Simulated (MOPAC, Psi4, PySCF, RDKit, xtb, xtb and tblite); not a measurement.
Two geometries of SMILES C(CCc1sccc1)C, relaxed at GFN2-xTB with one dihedral held; other torsions can differ between them too.

Structure A

```
21

C      2.9042     0.9971    -0.0269
C      1.6055     0.3483     0.4373
C      1.2056    -0.8499    -0.4251
C      1.9721    -2.1290    -0.0604
C      1.6822    -2.5747     1.3304
C      2.5125    -2.5955     2.4064
C      1.8886    -3.0616     3.5876
C      0.5879    -3.3865     3.3938
S      0.0963    -3.1326     1.7644
H      3.7309     0.2921     0.0210
H      3.1494     1.8490     0.6031
H      2.8100     1.3456    -1.0533
H      0.8091     1.0949     0.3938
H      1.7022     0.0297     1.4770
H      0.1386    -1.0470    -0.2956
H      1.3777    -0.6164    -1.4773
H      3.0463    -1.9602    -0.1572
H      1.6889    -2.9174    -0.7632
H      3.5431    -2.2900     2.3616
H      2.3916    -3.1472     4.5344
H     -0.1235    -3.7609     4.1026
```

Structure B

```
21

C      2.7516     1.1538     0.1223
C      1.4612     0.3846     0.3831
C      1.2500    -0.8752    -0.4788
C      2.5080    -1.4672    -1.1218
C      3.4899    -1.9898    -0.1278
C      4.8440    -1.8630    -0.1310
C      5.4722    -2.5135     0.9567
C      4.5854    -3.1303     1.7740
S      2.9646    -2.9318     1.2322
H      3.6218     0.5451     0.3483
H      2.7804     2.0368     0.7574
H      2.8107     1.4839    -0.9131
H      0.6102     1.0525     0.2405
H      1.4651     0.0905     1.4360
H      0.7704    -1.6463     0.1262
H      0.5643    -0.6314    -1.2950
H      3.0027    -0.7286    -1.7532
H      2.1912    -2.2933    -1.7687
H      5.3831    -1.3181    -0.8864
H      6.5356    -2.5152     1.1175
H      4.7729    -3.6919     2.6673
```

### Question
Which is lower in energy at the level B3LYP-D3(BJ)/def2-SVP // GFN2-xTB in Psi4 1.11, and by how much?

### Answer
A is lower, by 11.66 kJ/mol (dihedral C1–C2–C3–C4: 80° in A, 20° in B).

E(B) − E(A) in kJ/mol at the other levels, on the same two geometries: GFN2-xTB (xtb and tblite) 13.02; MMFF94 // GFN2-xTB (RDKit) 21.14; B3LYP/def2-SVP // GFN2-xTB (Psi4) 15.08; PBE/def2-SVP // GFN2-xTB (Psi4) 13.55; PBE-D3(BJ)/def2-SVP // GFN2-xTB (Psi4) 11.56; UFF // GFN2-xTB (RDKit) 25.39; PM7, restricted, heats of formation // GFN2-xTB (MOPAC) 12.09; AM1, restricted, heats of formation // GFN2-xTB (MOPAC) 12.62; GFN1-xTB // GFN2-xTB (xtb) 9.90; restricted B3LYP/6-31G*, spherical d, density fitting // GFN2-xTB (PySCF) 16.40; restricted MP2 (frozen core)/3-21G // GFN2-xTB (PySCF) 16.33; restricted MP2 (frozen core)/6-31G*, spherical d // GFN2-xTB (PySCF) 15.13; restricted LDA (SVWN5)/6-31G*, spherical d, density fitting // GFN2-xTB (PySCF) 11.09.
